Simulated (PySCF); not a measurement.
Members of one series of related molecules.

All values: PBE0/pcSseg-1 (PySCF) at GFN2-xTB geometries, gas phase, one conformer each.

Task: Rank by dipole moment, highest first.
A. `[CH3:1][NH:2][SiH:3]([NH2:4])[NH:5][CH3:6]` with C1–N2–Si3–N4 -61°, N2–Si3–N4–H -177° and -42°, N2–Si3–N5–C6 -70°
B. `[CH:1]#[C:2][CH2:3][NH:4][Si@H:5]([NH2:6])[NH:7][CH3:8]` with C2–C3–N4–Si5 -85°, C3–N4–Si5–N6 -57°, N4–Si5–N6–H -47° and 178°, N4–Si5–N7–C8 171°
C. `[CH3:1][NH:2][Si@@H:3]([NH2:4])[NH:5][CH2:6][CH2:7][C:8]#[N:9]` with C1–N2–Si3–N4 65°, N2–Si3–N4–H -47° and 180°, N2–Si3–N5–C6 88°, Si3–N5–C6–C7 99°, N5–C6–C7–C8 -63°
D. `[CH2:1]=[C:2]([CH3:3])[CH2:4][NH:5][Si@H:6]([NH2:7])[NH:8][CH3:9]` with C1–C2–C4–N5 -9°, C2–C4–N5–Si6 149°, C4–N5–Si6–N7 -65°, N5–Si6–N7–H -178° and 42°, N5–Si6–N8–C9 177°
E. `[CH3:1][NH:2][Si@@H:3]([NH2:4])[NH:5][CH2:6][CH:7]1[CH2:8][CH2:9]1` with C1–N2–Si3–N4 55°, N2–Si3–N4–H 43° and 178°, N2–Si3–N5–C6 178°, Si3–N5–C6–C7 -100°, N5–C6–C7–C8 29°
F. `[H]/[N:8]=[CH:7]/[CH2:6][NH:5][Si@@H:3]([NH:2][CH3:1])[NH2:4]` with C1–N2–Si3–N4 54°, N2–Si3–N4–H 174° and 39°, N2–Si3–N5–C6 90°, Si3–N5–C6–C7 -76°, N5–C6–C7–N8 2°

Result: C (3.31 D), F (2.68 D), B (1.58 D), A (1.20 D), E (0.98 D), D (0.79 D).

All values together:

```tsv
SMILES	change	formula	μ (D)	HOMO (eV)	LUMO (eV)	lowest IAO charge (e)	highest IAO charge (e)	lowest Hirshfeld charge (e)	highest Hirshfeld charge (e)
CN[SiH](N)NC	parent	C2H11N3Si	1.20	-6.38	1.37	-0.852 (N)	+1.230 (Si)	-0.322 (N)	+0.419 (Si)
[H]/N=C/CN[Si@H](N)NC	H on C replaced by CH=NH	C3H12N4Si	2.68	-6.17	-0.11	-0.857 (N)	+1.212 (Si)	-0.327 (N)	+0.418 (Si)
CN[Si@@H](N)NCC[SiH3]	H on C replaced by CH2SiH3	C3H15N3Si2	1.00	-6.43	0.89	-0.852 (N)	+1.221 (Si)	-0.317 (N)	+0.420 (Si)
CC#CCN[Si@H](N)NC	H on C replaced by propynyl	C5H13N3Si	1.69	-6.59	1.19	-0.858 (N)	+1.215 (Si)	-0.333 (N)	+0.420 (Si)
C/N=C/CN[Si@@H](N)NC	H on C replaced by CH=NMe	C4H14N4Si	2.56	-6.19	0.03	-0.857 (N)	+1.213 (Si)	-0.327 (N)	+0.418 (Si)
CN[Si@@H](N)NCCN	H on C replaced by CH2NH2	C3H14N4Si	1.02	-6.25	1.21	-0.857 (N)	+1.193 (Si)	-0.321 (N)	+0.416 (Si)
C=C(C)CN[Si@H](N)NC	H on C replaced by isopropenyl	C5H15N3Si	0.79	-6.46	0.64	-0.870 (N)	+1.239 (Si)	-0.330 (N)	+0.421 (Si)
C#CCN[Si@H](N)NC	H on C replaced by ethynyl	C4H11N3Si	1.58	-6.51	1.05	-0.852 (N)	+1.227 (Si)	-0.315 (N)	+0.422 (Si)
CCCN[Si@@H](N)NC	H on C replaced by C2H5	C4H15N3Si	0.78	-6.38	1.19	-0.864 (N)	+1.219 (Si)	-0.322 (N)	+0.422 (Si)
CN[Si@@H](N)NCCC#N	H on C replaced by CH2CN	C4H12N4Si	3.31	-6.60	0.58	-0.866 (N)	+1.222 (Si)	-0.330 (N)	+0.419 (Si)
CN[Si@@H](N)NCC1CC1	H on C replaced by cPr	C5H15N3Si	0.98	-6.42	1.20	-0.855 (N)	+1.221 (Si)	-0.321 (N)	+0.422 (Si)
CN[Si@H](N)NCC(F)(F)F	H on C replaced by CF3	C3H10F3N3Si	1.67	-6.68	1.40	-0.856 (N)	+1.212 (Si)	-0.322 (N)	+0.420 (Si)
```

Conformers: `[CH3:1][NH:2][SiH:3]([NH2:4])[NH:5][CH3:6]` with C1–N2–Si3–N4 -61°, N2–Si3–N4–H -177° and -42°, N2–Si3–N5–C6 -70°; `[H]/[N:8]=[CH:7]/[CH2:6][NH:5][Si@@H:3]([NH:2][CH3:1])[NH2:4]` with C1–N2–Si3–N4 54°, N2–Si3–N4–H 174° and 39°, N2–Si3–N5–C6 90°, Si3–N5–C6–C7 -76°, N5–C6–C7–N8 2°; `[CH3:1][NH:2][Si@@H:3]([NH2:4])[NH:5][CH2:6][CH2:7][SiH3:8]` with C1–N2–Si3–N4 60°, N2–Si3–N4–H 68° and -66°, N2–Si3–N5–C6 -174°, Si3–N5–C6–C7 -74°, N5–C6–C7–Si8 -58°; `[CH3:1][C:2]#[C:3][CH2:4][NH:5][Si@H:6]([NH2:7])[NH:8][CH3:9]` with C3–C4–N5–Si6 74°, C4–N5–Si6–N7 -60°, N5–Si6–N7–H -82° and 50°, N5–Si6–N8–C9 -58°; `[CH3:1]/[N:2]=[CH:3]/[CH2:4][NH:5][Si@@H:6]([NH2:7])[NH:8][CH3:9]` with N2–C3–C4–N5 -4°, C3–C4–N5–Si6 78°, C4–N5–Si6–N7 155°, N5–Si6–N7–H -53° and 82°, N5–Si6–N8–C9 180°; `[CH3:1][NH:2][Si@@H:3]([NH2:4])[NH:5][CH2:6][CH2:7][NH2:8]` with C1–N2–Si3–N4 175°, N2–Si3–N4–H -177° and 38°, N2–Si3–N5–C6 168°, Si3–N5–C6–C7 93°, N5–C6–C7–N8 -62°; `[CH2:1]=[C:2]([CH3:3])[CH2:4][NH:5][Si@H:6]([NH2:7])[NH:8][CH3:9]` with C1–C2–C4–N5 -9°, C2–C4–N5–Si6 149°, C4–N5–Si6–N7 -65°, N5–Si6–N7–H -178° and 42°, N5–Si6–N8–C9 177°; `[CH:1]#[C:2][CH2:3][NH:4][Si@H:5]([NH2:6])[NH:7][CH3:8]` with C2–C3–N4–Si5 -85°, C3–N4–Si5–N6 -57°, N4–Si5–N6–H -47° and 178°, N4–Si5–N7–C8 171°; `[CH3:1][CH2:2][CH2:3][NH:4][Si@@H:5]([NH2:6])[NH:7][CH3:8]` with C1–C2–C3–N4 -63°, C2–C3–N4–Si5 129°, C3–N4–Si5–N6 -33°, N4–Si5–N6–H -53° and 172°, N4–Si5–N7–C8 177°; `[CH3:1][NH:2][Si@@H:3]([NH2:4])[NH:5][CH2:6][CH2:7][C:8]#[N:9]` with C1–N2–Si3–N4 65°, N2–Si3–N4–H -47° and 180°, N2–Si3–N5–C6 88°, Si3–N5–C6–C7 99°, N5–C6–C7–C8 -63°; `[CH3:1][NH:2][Si@@H:3]([NH2:4])[NH:5][CH2:6][CH:7]1[CH2:8][CH2:9]1` with C1–N2–Si3–N4 55°, N2–Si3–N4–H 43° and 178°, N2–Si3–N5–C6 178°, Si3–N5–C6–C7 -100°, N5–C6–C7–C8 29°; `[CH3:1][NH:2][Si@H:3]([NH2:4])[NH:5][CH2:6][C:7]([F:8])([F:9])[F:10]` with C1–N2–Si3–N4 -50°, N2–Si3–N4–H -177° and -39°, N2–Si3–N5–C6 -90°, Si3–N5–C6–C7 79°.

Task: Give the shifts from the parent, `CN[SiH](N)NC`.

Result: 
| SMILES | change in μ (D) | change in HOMO (eV) | change in LUMO (eV) |
| --- | --- | --- | --- |
| [H]/N=C/CN[Si@H](N)NC | +1.48 | +0.21 | -1.48 |
| CN[Si@@H](N)NCC[SiH3] | -0.20 | -0.05 | -0.48 |
| CC#CCN[Si@H](N)NC | +0.49 | -0.21 | -0.18 |
| C/N=C/CN[Si@@H](N)NC | +1.36 | +0.19 | -1.34 |
| CN[Si@@H](N)NCCN | -0.18 | +0.13 | -0.16 |
| C=C(C)CN[Si@H](N)NC | -0.41 | -0.08 | -0.73 |
| C#CCN[Si@H](N)NC | +0.38 | -0.13 | -0.32 |
| CCCN[Si@@H](N)NC | -0.42 | 0.00 | -0.18 |
| CN[Si@@H](N)NCCC#N | +2.11 | -0.22 | -0.79 |
| CN[Si@@H](N)NCC1CC1 | -0.22 | -0.04 | -0.17 |
| CN[Si@H](N)NCC(F)(F)F | +0.47 | -0.30 | +0.03 |

Run times: 12 timed runs behind this (PBE0/pcSseg-1 NMR shielding; inputs of 17 to 24 atoms) took 37 s to 1.8 min of wall time each (median 71 s), on one thread of Arm Neoverse N1 or Arm Neoverse V1. The hosts were shared with other jobs, which can slow a run.
